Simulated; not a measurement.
Species: No3+. Configuration: [Rn] 5f13 (the NIST ground configuration). Method: scalar-relativistic Kohn-Sham, PBE, spin-polarised, spherical densities, point nucleus; open shells are filled with parallel spins first (spin-orbit coupling, left out, can overturn this in heavy ions); computed with a radial shooting solver on a logarithmic mesh with Libxc functionals.

Local quantities along the radius. ELF = 1/(1 + alpha^2) is the electron localisation function; alpha = (tau - tau_W)/tau_unif compares the Pauli kinetic energy density with that of the uniform gas (summed over spins); r v_xc is r times the local exchange-correlation potential of spin up (hartree bohr); -r V(r) is the screened charge that the Kohn-Sham potential of spin up presents (atomic units); 4 pi r^2 rho is in e/bohr. tau is taken from the large components.

r (bohr)	ELF	alpha	r v_xc	-r V(r)	4 pi r^2 rho
0.001252	1.000	0.02209	-0.2126	101.1	50.88
0.00171	0.999	0.02867	-0.2478	100.7	69.97
0.002318	0.998	0.03920	-0.2894	100.2	92.24
0.003166	0.997	0.05844	-0.3381	99.57	116.8
0.004326	0.991	0.09643	-0.3896	98.71	138.8
0.005909	0.969	0.1799	-0.4384	97.57	152.0
0.008073	0.874	0.3800	-0.4780	96.10	151.1
0.01103	0.591	0.8321	-0.5050	94.19	139.1
0.01507	0.346	1.376	-0.5284	91.75	132.0
0.02058	0.425	1.162	-0.6143	88.70	150.6
0.02812	0.683	0.6808	-0.7697	84.94	190.4
0.03811	0.737	0.5970	-0.8753	80.42	206.4
0.05207	0.483	1.034	-0.8918	74.86	177.4
0.07113	0.378	1.284	-0.9485	68.35	167.9
0.09718	0.665	0.7099	-1.188	61.02	201.6
0.1328	0.580	0.8511	-1.230	52.91	172.7
0.1814	0.336	1.406	-1.190	44.30	132.1
0.2478	0.679	0.6870	-1.496	35.77	153.2
0.3385	0.565	0.8769	-1.424	27.75	103.1
0.4625	0.317	1.467	-1.239	20.66	56.45
0.6268	0.638	0.7541	-1.468	14.79	54.22
0.8562	0.508	0.9845	-1.407	9.876	35.66
1.17	0.479	1.042	-1.303	6.632	19.69
1.598	0.520	0.9613	-1.144	4.826	9.128
2.183	0.276	1.621	-0.7846	3.899	2.388
2.983	0.029	5.780	-0.5395	3.549	0.2785
4.075	0.000	49.79	-0.2656	3.266	0.01123
5.567	0.000	1164	-0.06630	3.066	0.0001183

On this mesh the ELF has minima near r = 0.018, 0.061, 0.18, 0.46, 1.0 bohr, which separate the shells, and maxima near 0.033 (0.74), 0.11 (0.69), 0.29 (0.70), 0.63 (0.64), 1.4 (0.52).

Run time: the run behind this took 0.54 s of wall time on one thread (processor not recorded).
